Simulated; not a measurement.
All-electron atom: Ge11+ in [Ne] 3s2 3p4 3d3 4p2 (not the ground configuration).

Calculated with a radial shooting solver on a logarithmic mesh with Libxc functionals: scalar-relativistic Kohn-Sham, SCAN, spin-polarised, spherical densities, finite nucleus; open shells are filled with parallel spins first; meta-GGA in the generalised Kohn-Sham scheme; Fermi nuclear charge, rms radius 4.0742 fm.

Energy parts (eV):
part                       energy
total                  -55292.658
kinetic                 56343.739
electron-nucleus      -126102.527
Hartree                 16328.169
exchange-correlation    -1862.038

Orbitals (lengths in bohr, moments of r in powers of bohr):
orbital	occ.	eigenvalue (eV)	<1/r>
1s up	1	-11357.76	32.37
1s down	1	-11354.77	32.38
2s up	1	-1749.223	7.142
2s down	1	-1741.598	7.159
2p up	3	-1573.660	6.983
2p down	3	-1566.236	6.996
3s up	1	-486.5316	2.560
3s down	1	-468.9750	2.516
3p up	3	-430.1595	2.450
3p down	1	-412.2057	2.413
3d up	3	-342.2928	2.265
4p up	2	-183.1396	1.098

The highest occupied level is 4p up at -183.14 eV. The electron density at the nucleus is 3.215e+04 e/bohr^3 (large components only). The density falls to 0.001 e/bohr^3 at r = 2.38 bohr.

Run on one thread of a shared host, so times are rough (Arm Neoverse V2): 0.15 s of CPU time, 0.15 s wall, 18 iterations on 2189 mesh points.

Empty levels of this run are not shown, since the potential may be unsettled where no density lies.
